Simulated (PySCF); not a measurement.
Al(H)2(Me)(AsH3) (CH₈AlAs), SMILES [AsH3].[CH3][AlH2] (of its parts, which are bonded in the computed structure), neutral, multiplicity 1.

Coordinates come from a PBE0-D3(BJ)/def2-SVP optimisation.

Calculation: PySCF with PBE/def2-TZVP.

The molecule is in vacuum.

| Item | Result |
|---|---|
| total energy | -2520.67327 hartree |
| point group | Cs |
| highest occupied level | -6.27 eV |
| lowest empty level | -1.12 eV |
| orbital gap | 5.15 eV |
| dipole moment | 3.47 D |
| quadrupole, principal values (traceless, Buckingham form, about the centre of nuclear charge) | -2.99, -1.58, 4.57 D·Å |
| mean static polarisability | 80.0 bohr³ (11.85 Å³) |
| polarisability, principal values | 68.9, 76.1, 95.0 bohr³ |
